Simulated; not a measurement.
Re+, 74 electrons, occupied as [Xe] 4f14 5d5 6s1.

All-electron calculation, scalar-relativistic Kohn-Sham, XLYP, spin-polarised, spherical densities, finite nucleus; open shells are filled with parallel spins first (spin-orbit coupling, left out, can overturn this in heavy ions); Fermi nuclear charge, rms radius 5.3698 fm. Program: a radial shooting solver on a logarithmic mesh with Libxc functionals.

Energy parts (eV):
| part | energy |
|---|---|
| total | -454189.97 |
| kinetic | 501741.92 |
| electron-nucleus | -1123543.30 |
| Hartree | 176651.85 |
| exchange-correlation | -9040.44 |

Orbitals (lengths in bohr, moments of r in powers of bohr; <r^-3> diverges for s and p1/2; r(90%) holds 90 % of the orbital's charge):
orbital  occ.  eigenvalue (eV)  <r^-3>       <r^4>  r(90%)
1s up       1        -71655.54       -   5.457e-07  0.0329
1s down     1        -71655.53       -   5.457e-07  0.0329
2s up       1        -12430.57       -  0.00008166   0.118
2s down     1        -12430.32       -  0.00008166   0.118
2p up       3        -10851.88   20810  0.00006450   0.111
2p down     3        -10851.68   20810  0.00006450   0.111
3s up       1        -2883.208       -    0.002992   0.289
3s down     1        -2883.123       -    0.002991   0.289
3p up       3        -2417.519    4664    0.003231   0.296
3p down     3        -2417.423    4664    0.003230   0.296
3d up       5        -1888.774   595.5    0.002493   0.278
3d down     5        -1888.601   595.5    0.002493   0.278
4s up       1        -607.1704       -     0.06961   0.632
4s down     1        -606.9228       -     0.06960   0.632
4p up       3        -454.3615    1091     0.09287   0.681
4p down     3        -454.1281    1091     0.09278   0.681
4d up       5        -262.4695   119.7      0.1352   0.749
4d down     5        -262.1956   119.8      0.1346   0.748
4f up       7         -49.5916   20.90      0.4143   0.960
4f down     7         -49.0938   21.05      0.3929   0.950
5s up       1         -93.3096       -       2.164    1.49
5s down     1         -91.2807       -       2.106    1.48
5p up       3         -55.3643   161.0       4.271    1.77
5p down     3         -52.7843   165.4       4.181    1.76
5d up       5         -13.7727   8.314       30.20    2.88
5d down     0         -10.8947   8.109       36.80    3.01
6s up       1         -13.3218       -       121.6    4.10

The highest occupied level is 6s up at -13.322 eV. The spin density at the nucleus is 91.7 e/bohr^3 (1s 0.2, 2s -1.7, 3s 0.3, 4s 2.0, 5s -20.2, 6s 111.2).

The calculation behind this took 0.4 s of wall time on one thread (processor not recorded).
